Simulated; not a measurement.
Molecule: C2H2Cl2, charge 0, multiplicity 1. 
Structure (B3LYP-D3(BJ)/def2-TZVP minimum search):
```
C
C 1 1.3247
H 1 1.0801 2 120.58
H 2 1.0801 1 120.58 3 0.00
Cl 2 1.7206 4 114.38 1 180.00
Cl 1 1.7206 3 114.38 2 180.00
```

Basis-set convergence of Hartree-Fock and MP2 correlation energies (hartree) with the program. Valence correlation only, unless marked. No spin-orbit coupling. No relativistic terms.

```tsv
basis	functions	E(HF)	E(corr, MP2)
cc-pV(D+d)Z	84	-995.88384	-0.54202
cc-pV(T+d)Z	166	-995.93590	-0.69889
cc-pV(Q+d)Z	298	-995.94816	-0.75785
```

Extrapolating the two largest sets (X = 3 and 4) as X^-3: E(corr) = (64·(-0.75785) - 27·(-0.69889))/37 = -0.8009 Eh, an estimate of the basis-set limit. The largest set recovers 94.6 % of it, the smallest 67.7 %.
